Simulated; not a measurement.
A set of 12 reactions (hydrogen abstraction), with CCSD(T)/CBS values in kJ/mol:

```
                                                              reaction      ΔE
                             `F[SiH3]` + `[SiH3]`• → `F[SiH2]`• + SiH₄    11.5
          `O[SiH2][Si](O)(F)F` + `[CH3]`• → `O[SiH][Si](O)(F)F`• + CH₄   -75.1
                                 `C#C[SiH3]` + F• → `C#C[SiH2]`• + H–F  -191.2
`[SH][SnH]([SH])[SH]` + `F[C](F)F`• → `[SH][Sn]([SH])[SH]`• + `FC(F)F`  -165.6
                                    `F[SiH3]` + Cl• → `F[SiH2]`• + HCl   -33.3
                                 `CCOC` + `[CH3]`• → `[CH2]COC`• + CH₄    -7.7
                                     `FBS` + `[CH3]`• → `F[B]S`• + CH₄   -10.8
  `O[SiH2][Si](O)(F)F` + `F[C](F)F`• → `O[SiH][Si](O)(F)F`• + `FC(F)F`   -81.7
                         `CCOC` + `F[C](F)F`• → `[CH2]COC`• + `FC(F)F`   -14.3
           `BN([SiH3])[SiH3]` + `[SiH3]`• → `BN([SiH2])[SiH3]`• + SiH₄     1.6
                                       `CCCF` + F• → `[CH2]CCF`• + H–F  -135.5
                               `CCCF` + `[SiH3]`• → `[CH2]CCF`• + SiH₄    53.5
```

Computed with an electronic-structure code on PBE0-D4/def2-TZVP structures; ΔE is electronic, products minus reactants. CCSD(T)/CBS is the MP2 limit (def2-TZVPP, def2-QZVPP) plus CCSD(T) − MP2 in def2-TZVPP, frozen cores. Small cases extrapolate CCSD(T) itself. Functionals use def2-TZVPP. B3LYP here is the variant with VWN-RPA as its local correlation; programs differ in this. No spin–orbit coupling; open shells (•) take unrestricted orbitals. Spin–orbit coupling would lower the free atoms: a little for Cl, F. Elements past krypton have def2 core potentials. For Sn outer-core shells are correlated without core-valence functions, so the limit isn't a true one: a few kJ/mol of doubt a bond, and 10 to 20 or more in all where bonds break to atoms. Each species was taken in one conformer, which may not be the lowest.

Problem. Give the mean, mean absolute and largest difference (level minus CCSD(T)/CBS, kJ/mol) for: PBE-D4, ωB97X-V, ωB97M-V, B2PLYP, PBE0, B3LYP, HF/def2-TZVPP, MP2/def2-TZVPP, CCSD/def2-TZVPP, CCSD(T)/def2-TZVPP, HF/def2-QZVPP, MP2/def2-QZVPP, HF/CBS(def2), MP2/CBS(def2). (Best estimate.)

Solution. The calculation gave: 
```csv
level,mean,mean absolute,largest
PBE-D4,-9.5,12.8,-27.0
ωB97X-V,3.6,6.2,16.4
ωB97M-V,1.0,3.9,12.1
B2PLYP,0.4,3.6,6.6
PBE0,-2.2,5.3,-13.1
B3LYP,-1.6,4.6,-12.2
HF/def2-TZVPP,26.4,31.2,104.1
MP2/def2-TZVPP,-0.5,3.7,10.0
CCSD/def2-TZVPP,5.3,5.8,18.2
CCSD(T)/def2-TZVPP,3.1,3.1,12.3
HF/def2-QZVPP,26.0,30.8,102.9
MP2/def2-QZVPP,-2.4,5.2,-14.2
HF/CBS(def2),26.0,30.8,102.7
MP2/CBS(def2),-3.5,6.1,-19.0
```

The largest T1 diagnostic in the set is 0.030, for `C#C[SiH2]`• (customary mark 0.045).

CCSD(T)/CBS is a level of theory with its own doubt, and the functionals carry their triple-zeta basis error, so these figures describe this set and don't rank the functionals.

Wall-clock times of runs on species here (2 to 12 atoms): PBE-D4/def2-TZVPP single point (24 runs), 0.2 to 9.5 s each on 2 to 4 threads; wB97X-V/def2-TZVPP single point (24 runs), 0.4 to 27 s each on 2 to 4 threads; wB97M-V/def2-TZVPP single point (24 runs), 0.55 to 32 s each on 2 to 4 threads; PBE0-D4/def2-TZVP relaxation (24 runs), 0.65 to 78 s each on 2 to 4 threads, plus one NVIDIA H100 GPU for 2 of the runs; CCSD(T)/def2-TZVPP single point (24 runs), 0.25 s to 19 min each on 2 to 4 threads, plus one NVIDIA H100 GPU for 3 of the runs; PBE0-D4/def2-TZVP vibrational analysis (21 runs), 1.2 s to 6.3 min each on 2 to 4 threads. They ran on various AMD EPYC, Arm Neoverse and Intel Xeon processors (where recorded). Some hosts and some GPUs were shared with other jobs. The program was a development build.
